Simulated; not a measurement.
`F[CH2][ZnH]` + CH₃SH → `C[S][ZnH]` + `CF` at 600 K and 1 bar (ligand exchange at a Zn–C bond).

Computed with an electronic-structure code on PBE0-D4/def2-TZVP structures; ΔE is electronic, products minus reactants. CCSD(T)/CBS adds triple-zeta CCSD(T) − MP2 to the extrapolated MP2 energy (def2 sets, frozen cores). This one scheme is used for every species. Scalar relativity is left out up to krypton.

| species | CCSD(T)/CBS energy (Eh) | H − E (kJ/mol) | S (J/(mol·K)) |
| --- | --- | --- | --- |
| `F[CH2][ZnH]` | -1917.98456 | 129.1 | 341.2 |
| CH₃SH | -438.22835 | 152.3 | 296.8 |
| `C[S][ZnH]` | -2216.62619 | 161.9 | 375.7 |
| `CF` | -139.63461 | 127.6 | 254.6 |

H − E and S are ideal-gas, rigid-rotor, harmonic terms from PBE0-D4/def2-TZVP. 1 Eh = 2625.50 kJ/mol, R = 8.31446 J/(mol·K).

Question: By hand: ΔE, ΔH, ΔS and ΔG.

Answer: ΔE = (-2216.62619) + (-139.63461) − (-1917.98456) − (-438.22835) = -0.04789 Eh = -125.7 kJ/mol. Δ(H − E) = 161.9 + 127.6 − 129.1 − 152.3 = 8.1, so ΔH = -117.6 kJ/mol. ΔS = 375.7 + 254.6 − 341.2 − 296.8 = -7.7 J/(mol·K). ΔG = -117.6 − 600 × (-7.7)/1000 = -113.0 kJ/mol.

Question: By hand: the equilibrium constant, and the temperature at which ΔG would vanish if ΔH and ΔS stayed fixed.

Answer: log₁₀ K = −ΔG/(RT ln 10) = 9.8. ΔG = 0 at ΔH/ΔS = 15273 K, far beyond where these terms or the molecules hold.

The number of gas molecules stays the same, so ΔS is small and ΔH decides. A doubt of 5 kJ/mol in ΔE shifts log₁₀ K by 0.4 here. These are equilibria of isolated gas molecules and say nothing of rates. Largest T1 diagnostic: 0.014 (customary marks: 0.02 for closed shells, 0.045 for open ones).

Wall-clock times of runs on species here (5 to 7 atoms): PBE0-D4/def2-TZVP relaxation (4 runs), 2.7 to 21 s each; PBE0-D4/def2-TZVP vibrational analysis (4 runs), 7.5 to 54 s each. They ran on 2 to 4 threads of various Arm Neoverse and Intel Xeon processors (where recorded). Some hosts were shared, and the program was a development build.
